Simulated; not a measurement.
A structure relaxed at PBE0-D4/def2-SVP, charge 0, singlet:

```xyz
16

C    -0.822   -1.858    1.060
C    -0.203   -0.601   -1.828
C     0.786    2.203    0.423
Ge    0.280   -0.592    0.071
N     0.055    1.046    0.877
H     1.787   -0.917    0.206
H    -0.664   -2.882    0.688
H    -1.889   -1.614    0.942
H    -0.572   -1.830    2.130
H     0.013   -1.582   -2.278
H     0.368    0.162   -2.379
H    -1.275   -0.389   -1.956
H    -0.907    1.263    1.122
H     0.756    3.011    1.175
H     1.849    1.943    0.286
H     0.438    2.639   -0.538
```

(1) Give its formula, name or SMILES.

(2) Summarise the bond lengths by kind (pairs closer than 1.2 times the sum of covalent radii, bridged metal pairs left out).

Answers

(1) GeHMe2(NHMe) (C₃H₁₁GeN).

(2) 2 × C–Ge 1.95 to 1.96 Å; 1 × C–N 1.44 Å; 1 × Ge–N 1.84 Å; 9 × C–H 1.10 to 1.11 Å; 1 × H–N 1.02 Å; 1 × Ge–H 1.55 Å.

Run time: the PBE0-D4/def2-SVP relaxation behind this (16 atoms in its input) took 13 s on 4 threads of Arm Neoverse V1. Command: `dft run in.yaml --threads 4 --pin off --events-out ev --progress --plain --max-ram 4787MiB`. The host was shared, and the program was a development build.
